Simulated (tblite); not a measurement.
Parent: `[CH3:1][CH2:2][SiH2:3][S:4][SiH3:5]` with C1–C2–Si3–S4 180°, C2–Si3–S4–Si5 180°, C2H10SSi2.

The geometries are computed with GFN2-xTB (gas phase). One conformer each, not checked by frequencies here.

```json
{"coordinate of the parent": "C1–C2", "value": "1.523 Å"}
{"coordinate of the parent": "C2–Si3", "value": "1.892 Å"}
{"coordinate of the parent": "Si3–S4", "value": "2.153 Å"}
{"coordinate of the parent": "S4–Si5", "value": "2.140 Å"}
{"coordinate of the parent": "C1–C2–Si3", "value": "112.3°"}
{"coordinate of the parent": "C2–Si3–S4", "value": "106.2°"}
{"coordinate of the parent": "Si3–S4–Si5", "value": "103.3°"}
```

Question: How does the shared frame change in `[CH3:1][CH2:2][Si@@H:3]([S:4][SiH3:5])[C:6]([Cl:7])([Cl:8])[Cl:9]` with C1–C2–Si3–S4 55°, C2–Si3–S4–Si5 162°, C3H9Cl3SSi2? Atoms pair as C1 = C1, C2 = C2, Si3 = Si3, S4 = S4, Si5 = Si5 (parent first).

Answer: 
| parent | relative | value in the relative | change |
| --- | --- | --- | --- |
| C1–C2 | C1–C2 | 1.525 Å | +0.002 |
| C2–Si3 | C2–Si3 | 1.893 Å | +0.001 |
| Si3–S4 | Si3–S4 | 2.125 Å | -0.028 |
| S4–Si5 | S4–Si5 | 2.178 Å | +0.038 |
| C1–C2–Si3 | C1–C2–Si3 | 112.1° | -0.2 |
| C2–Si3–S4 | C2–Si3–S4 | 108.0° | +1.8 |
| Si3–S4–Si5 | Si3–S4–Si5 | 109.3° | +6.0 |

Of the parent's bonds, S4–Si5 changes most (+0.038 Å). Bonds of the relative outside the shared frame: Si3–C6 1.948, C6–Cl7 1.773, C6–Cl8 1.776, C6–Cl9 1.774 Å. Point group Cs → C1.

Question: How does the shared frame change in `[CH3:1][CH2:2][Si@@H:3]([S:4][SiH3:5])[C:6]([F:7])([F:8])[F:9]` with C1–C2–Si3–S4 169°, C2–Si3–S4–Si5 150°, C3H9F3SSi2? Atoms pair as C1 = C1, C2 = C2, Si3 = Si3, S4 = S4, Si5 = Si5 (parent first).

Answer: 
| parent | relative | value in the relative | change |
| --- | --- | --- | --- |
| C1–C2 | C1–C2 | 1.528 Å | +0.005 |
| C2–Si3 | C2–Si3 | 1.893 Å | +0.001 |
| Si3–S4 | Si3–S4 | 2.125 Å | -0.028 |
| S4–Si5 | S4–Si5 | 2.183 Å | +0.043 |
| C1–C2–Si3 | C1–C2–Si3 | 113.6° | +1.3 |
| C2–Si3–S4 | C2–Si3–S4 | 109.3° | +3.1 |
| Si3–S4–Si5 | Si3–S4–Si5 | 107.8° | +4.5 |

Of the parent's bonds, S4–Si5 changes most (+0.043 Å). Bonds of the relative outside the shared frame: Si3–C6 1.952, C6–F7 1.346, C6–F8 1.354, C6–F9 1.348 Å. Point group Cs → C1.

Question: How does the shared frame change in `[CH3:1][CH2:2][Si@@H:3]([CH2:4][F:5])[S:6][SiH3:7]` with C1–C2–Si3–C4 -179°, C2–Si3–C4–F5 -175°, C2–Si3–S6–Si7 -165°, C3H11FSSi2? Atoms pair as C1 = C1, C2 = C2, Si3 = Si3, S4 = S6, Si5 = Si7 (parent first).

Answer: 
```csv
parent,relative,value in the relative,change
C1–C2,C1–C2,1.524 Å,+0.001
C2–Si3,C2–Si3,1.896 Å,+0.004
Si3–S4,Si3–S6,2.144 Å,-0.009
S4–Si5,S6–Si7,2.164 Å,+0.024
C1–C2–Si3,C1–C2–Si3,111.8°,-0.5
C2–Si3–S4,C2–Si3–S6,107.2°,+1.0
Si3–S4–Si5,Si3–S6–Si7,104.8°,+1.5
```

Of the parent's bonds, S4–Si5 changes most (+0.024 Å). Bonds of the relative outside the shared frame: Si3–C4 1.921, C4–F5 1.383 Å. Point group Cs → C1.

Question: How does the shared frame change in `[CH3:1][CH2:2][Si@@H:3]([S:4][SiH3:5])[N:6]([SiH3:7])[SiH3:8]` with C1–C2–Si3–S4 178°, C2–Si3–S4–Si5 67°, C2–Si3–N6–Si7 158°, C2H15NSSi4? Atoms pair as C1 = C1, C2 = C2, Si3 = Si3, S4 = S4, Si5 = Si5 (parent first).

Answer: 
| parent | relative | value in the relative | change |
| --- | --- | --- | --- |
| C1–C2 | C1–C2 | 1.522 Å | -0.001 |
| C2–Si3 | C2–Si3 | 1.895 Å | +0.003 |
| Si3–S4 | Si3–S4 | 2.160 Å | +0.007 |
| S4–Si5 | S4–Si5 | 2.139 Å | -0.001 |
| C1–C2–Si3 | C1–C2–Si3 | 112.4° | +0.1 |
| C2–Si3–S4 | C2–Si3–S4 | 110.7° | +4.5 |
| Si3–S4–Si5 | Si3–S4–Si5 | 104.6° | +1.3 |

Of the parent's bonds, Si3–S4 changes most (+0.007 Å). Bonds of the relative outside the shared frame: Si3–N6 1.737, N6–Si7 1.751, N6–Si8 1.747 Å. Point group Cs → C1.

Question: How does the shared frame change in `[CH3:1][CH2:2][Si@@H:3]([S:4][SiH3:5])[N:6]([CH3:7])[CH3:8]` with C1–C2–Si3–S4 147°, C2–Si3–S4–Si5 50°, C2–Si3–N6–C7 44°, C4H15NSSi2? Atoms pair as C1 = C1, C2 = C2, Si3 = Si3, S4 = S4, Si5 = Si5 (parent first).

Answer: 
```json
{"parent": "C1–C2", "relative": "C1–C2", "value in the relative": "1.524 Å", "change": "+0.001"}
{"parent": "C2–Si3", "relative": "C2–Si3", "value in the relative": "1.900 Å", "change": "+0.008"}
{"parent": "Si3–S4", "relative": "Si3–S4", "value in the relative": "2.164 Å", "change": "+0.011"}
{"parent": "S4–Si5", "relative": "S4–Si5", "value in the relative": "2.138 Å", "change": "-0.002"}
{"parent": "C1–C2–Si3", "relative": "C1–C2–Si3", "value in the relative": "113.2°", "change": "+0.9"}
{"parent": "C2–Si3–S4", "relative": "C2–Si3–S4", "value in the relative": "111.3°", "change": "+5.1"}
{"parent": "Si3–S4–Si5", "relative": "Si3–S4–Si5", "value in the relative": "104.1°", "change": "+0.8"}
```

Of the parent's bonds, Si3–S4 changes most (+0.011 Å). Bonds of the relative outside the shared frame: Si3–N6 1.719, N6–C7 1.444, N6–C8 1.446 Å. Point group Cs → C1.

Timing: 6 timed runs behind this (GFN2-xTB geometry optimisation; inputs of 15 to 23 atoms) took 1.2 to 14 s of wall time each (median 3.9 s), on one thread of Arm Neoverse V1 or Intel Xeon at 2.5 GHz. The hosts were shared, so the times are rough.
